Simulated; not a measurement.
`C=C(F)BC` + `BS[SiH3]` → `BS[SiH2]BC` + `C=CF`  (formal exchange of groups at a B–C bond)

Calculated with an electronic-structure code (gas phase, PBE0-D4/def2-TZVP geometries, no zero-point term in ΔE). CCSD(T)/CBS is the MP2 limit (def2-TZVPP, def2-QZVPP) plus CCSD(T) − MP2 in def2-TZVPP, frozen cores. Functionals use def2-TZVPP. Each species was taken in one conformer, which may not be the lowest.

| level | ΔE (kcal/mol) |
| --- | --- |
| PBE0-D4 | 9.0 |
| ωB97X-V | 10.4 |
| B2PLYP | 11.4 |
| HF/CBS(def2) | 12.8 |

Task: What does CCSD(T)/CBS give? (An estimate is asked.)

Result: The calculation gave: +10.2 kcal/mol. The listed levels differ from it by -1.2, 0.2, 1.2, 2.6 kcal/mol.

Largest T1 diagnostic among the species: 0.014.

In def2-TZVPP, CCSD(T) changes the Hartree–Fock value by −2.3 kcal/mol (the triples alone add −0.1 kcal/mol) and MP2 changes it by −1.6 kcal/mol. The D4 term adds −1.0 kcal/mol with B3LYP and −0.6 kcal/mol with PBE0; it sums over pairs of atoms, weighted by their polarisabilities, and B3LYP, whose exchange is more repulsive, gets the larger term.

B3LYP here is the variant with VWN-RPA as its local correlation; programs differ in this.

CCSD(T)/CBS has its own doubt, a few kJ/mol and more with outer-core shells, so smaller differences from it don't rank the levels.

Wall-clock times of runs on species here (6 to 13 atoms): PBE0-D4/def2-TZVPP single point (4 runs), 1.1 to 6.5 s each; PBE0-D4/def2-TZVP vibrational analysis (3 runs), 30 to 72 s each. They ran on 2 to 4 threads of various Arm Neoverse and Intel Xeon processors (where recorded). Some hosts were shared, and the program was a development build.
